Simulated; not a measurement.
Task: The mean radii <r> (bohr) of the occupied orbitals of an atom or ion are listed with their occupations. Calculated with a radial shooting solver on a logarithmic mesh with Libxc functionals: non-relativistic Kohn-Sham, LB94 model potential, spin-polarised, spherical densities, point nucleus.

orbital  occ.      <r>
1s up       1  0.01757
1s down     1  0.01757
2s down     1  0.07273
2s up       1  0.07267
2p down     3  0.06129
2p up       3  0.06126
3s up       1   0.1683

Name the element and its charge. Open shells, if any, are filled with parallel spins first.

Result: Z = 86, radon, charge +75: Rn75+ in [Ne] 3s1. The 1s radius gives Z: for a bare nucleus <r> = 1.5/Z, 0.01744 bohr for Z = 86, and screening makes it slightly larger (0.01757 here). The occupations add up to 11, and the charge is Z minus that.

Cost: the run behind this needed 0.09 s (wall time) on one thread (processor not recorded).
